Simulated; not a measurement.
Reactions of CH$_{6}$BClSi, SMILES `B[SiH2]CCl`.

Computed with an electronic-structure code on PBE0-D4/def2-TZVP structures; ΔE is electronic, products minus reactants. CCSD(T)/CBS adds triple-zeta CCSD(T) − MP2 to the extrapolated MP2 energy (def2 sets, frozen cores). This one scheme is used for every species. Functionals use def2-TZVPP. B3LYP here is the variant with VWN-RPA as its local correlation; programs differ in this. def2 core potentials past Kr. For In, Sb outer-core shells are correlated without core-valence functions, which leaves a few kJ/mol of doubt a bond. One conformer a species, not always the lowest. Close contacts that the SMILES don't draw, and that count in the energies: Cl···B 2.22 Å in `B[SiH2]CCl`.

| reaction | B2PLYP (kJ/mol) | MP2/CBS(def2) (kJ/mol) | B3LYP-D4 (kJ/mol) | HF/CBS(def2) (kJ/mol) |
| --- | --- | --- | --- | --- |
| `B[SiH2]CCl` + HCl → `B[SiH2]Cl` + `CCl` | -111 | -101 | -107 | -158 |
| `B[SiH2]CCl` + CH₃NH₂ → `CN[SiH2]CCl` + BH₃ | -76 | -77 | -76 | -119 |
| `B[SiH2]CCl` + `C=CO[SiH2]F` → `B[SiH2]O[SiH2]F` + `C=CCCl` | -154 | -154 | -150 | -205 |
| `B[SiH2]CCl` + `C=N[SiH2][SbH2]` → `B[SiH2]N=C` + `ClC[SiH2][SbH2]` | 1 | 8 | 2 | -35 |
| `B[SiH2]CCl` + `C[O][InH][CH3]` → `B[SiH2]OC` + `[CH3][InH][CH2]Cl` | -37 | -31 | -35 | -85 |

Problem. Give the CCSD(T)/CBS values in the same order. (An estimate is asked.)

Solution. The program gave: -102, -71, -153, 4, -34 kJ/mol.

Largest T1 diagnostic: 0.015, for `C[O][InH][CH3]`.

Wall-clock times of runs on species here (2 to 13 atoms): PBE0-D4/def2-TZVPP single point (16 runs), 0.2 to 4.1 s each; B3LYP-D4/def2-TZVPP single point (16 runs), 0.25 to 7 s each; PBE0-D4/def2-TZVP vibrational analysis (10 runs), 1.5 s to 2.9 min each; CCSD(T)/def2-TZVPP single point (16 runs), 0.25 s to 5.8 min each. They ran on 2 to 4 threads of various AMD EPYC, Arm Neoverse and Intel Xeon processors (where recorded). Some hosts were shared, and the program was a development build.
